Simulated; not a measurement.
Reactions of `CO[CH2][AlH][GaH2]`.

Isolated molecules relaxed with PBE0-D4/def2-TZVP; ΔE leaves out vibrations. CCSD(T)/CBS is the MP2 limit (def2-TZVPP, def2-QZVPP) plus CCSD(T) − MP2 in def2-TZVPP, frozen cores. This one scheme is used for every species. Elements past krypton have def2 core potentials. For Ga, Sb outer-core shells are correlated without core-valence functions, which leaves a few kJ/mol of doubt a bond. Scalar relativity is left out up to krypton. One conformer a species, not always the lowest. Close contacts that the SMILES don't draw, and that count in the energies: Ga···O 2.22 Å in `CO[CH2][AlH][GaH2]`; Ga···O 2.21 Å in `OB[NH][GaH2]`; Ga···Cl 2.78 Å in `Cl[SiH2][CH2][GaH2]`.

Order these by ΔE at CCSD(T)/CBS, lowest first. (Estimate.)
A. `CO[CH2][AlH][GaH2]` + `[SiH3]N1BC1` → `[GaH2][N]1BC1` + `CO[CH2][AlH][SiH3]`
B. `CO[CH2][AlH][GaH2]` + `BC[SiH3]` → `B[CH2][GaH2]` + `CO[CH2][AlH][SiH3]`
C. `CO[CH2][AlH][GaH2]` + `B[SiH](O)[SiH3]` → `[BH2][AlH][CH2]OC` + `O[SiH]([SiH3])[GaH2]`
D. `CO[CH2][AlH][GaH2]` + `[OH][SbH2]` → `[GaH2][O][SbH2]` + `CO[CH2][AlH2]`
E. `CO[CH2][AlH][GaH2]` + `BC[SiH2]Cl` → `Cl[SiH2][CH2][GaH2]` + `[BH2][AlH][CH2]OC`
F. `CO[CH2][AlH][GaH2]` + `BO` → `B[O][GaH2]` + `CO[CH2][AlH2]`
G. `CO[CH2][AlH][GaH2]` + `NBO` → `OB[NH][GaH2]` + `CO[CH2][AlH2]`

D (-7.7 kcal/mol), F (-2.8 kcal/mol), G (+1.7 kcal/mol), B (+8.0 kcal/mol), A (+10.9 kcal/mol), C (+12.9 kcal/mol), E (+20.4 kcal/mol).

Largest T1 diagnostic: 0.016, for `[GaH2][O][SbH2]`.

Wall-clock times of runs on species here (5 to 14 atoms): PBE0-D4/def2-TZVPP single point (18 runs), 0.65 to 4.6 s each on 2 to 4 threads, plus one NVIDIA H100 GPU for one of the runs; PBE0-D4/def2-TZVP vibrational analysis (16 runs), 13 s to 3.2 min each on 2 to 4 threads, plus one NVIDIA H100 GPU for one of the runs. They ran on various AMD EPYC, Arm Neoverse and Intel Xeon processors (where recorded). Some hosts and some GPUs were shared, so the times are rough. The program was a development build.
